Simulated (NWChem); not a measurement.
```csv
,SMILES,formula,geometry optimised at
A,C/C=C\F,C3H5F,PBE-D3(BJ)/def2-SVP
B,[O]=[Mo](=[O])([SH])[SH],MoH2S2O2,PBE0/def2-SVP
C,C(/C#C)=C\C#C,C6H4,PBE-D3(BJ)/def2-SVP
D,F[Si](S)(S)S,SiH3S3F,PBE0/def2-SVP
```

**Question.** Rank by dipole moment, lowest first, as NWChem gives it at B3LYP/def2-SVP; def2 core potentials past Kr. Flexible species stand in one conformer each, which need not be the lowest.

**Answer.** C (0.00 D), D (0.65 D), A (1.33 D), B (2.39 D)
